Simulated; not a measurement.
A series of barriers

1,2-elimination: in every member these bonds form or tighten: H–N; these break or loosen: Al–N, H–O. Only the spectator groups change.

Gas-phase electronic energies, without zero-point energy, by CCSD(T) at an estimated basis limit (MP2 extrapolated from triple and quadruple zeta, plus CCSD(T) − MP2 in triple zeta); the program, def2-TZVPP and QZVPP, frozen cores, on PBE0-D4/def2-TZVP structures. Extrapolation: Hartree–Fock as exp(−7.88 √X), correlation as X^−2.97. All energies, in kcal/mol, count from the reactant; the end structure is reached by relaxing down from the saddle. Brackets give SMILES, or, where every atom is bracketed, only which atoms are joined. Steps whose reference was doubtful or whose search ended elsewhere are left out.

| reactants | products | saddle | end structure | saddle by PBE0-D4/TZ |
| --- | --- | --- | --- | --- |
| CH₅AlClNO ([CH3][NH][Al]([OH])[Cl]) | CH₅N ([CH3][NH2]) + AlClO, still joined by a dative Al–N bond | 52.54 | 41.90 | 49.87 |
| CH₆AlNO ([CH3][NH][AlH][OH]) | CH₅N ([CH3][NH2]) + AlHO ([O][AlH]), still joined by a dative Al–N bond | 51.36 | 43.54 | 49.02 |
| CH₆AlNO₂ ([CH3][NH][Al]([OH])[OH]) | AlHO₂ ([O][Al][OH]) + CH₅N ([CH3][NH2]), still joined by a dative Al–N bond | 52.05 | 44.70 | 49.34 |
| C₂H₈AlNO ([CH3][NH][Al]([CH3])[OH]) | CH₃AlO ([CH3][Al][O]) + CH₅N ([CH3][NH2]), still joined by a dative Al–N bond | ? | 43.78 | 48.12 |

What is the height of the saddle for C₂H₈AlNO ([CH3][NH][Al]([CH3])[OH])? (To be estimated.)

Computed: 50.69 kcal/mol relative to the reactant, the lowest of the series.

How do the PBE0-D4 saddles lie against the coupled-cluster estimate?

All lower, by 2.34 to 2.71 kcal/mol.

T1 diagnostic: at most 0.019.

For scale, one of the runs: CCSD(T)/def2-TZVPP, 278 basis functions, launched by `dft run in.yaml --threads 8 --pin off --events-out ev --progress --plain --max-ram 19148MiB`. Time: 69 s of wall clock on 8 CPU threads of a Oxide Virtual Turin-like; the host was shared. Peak host memory: 7.9 GiB.
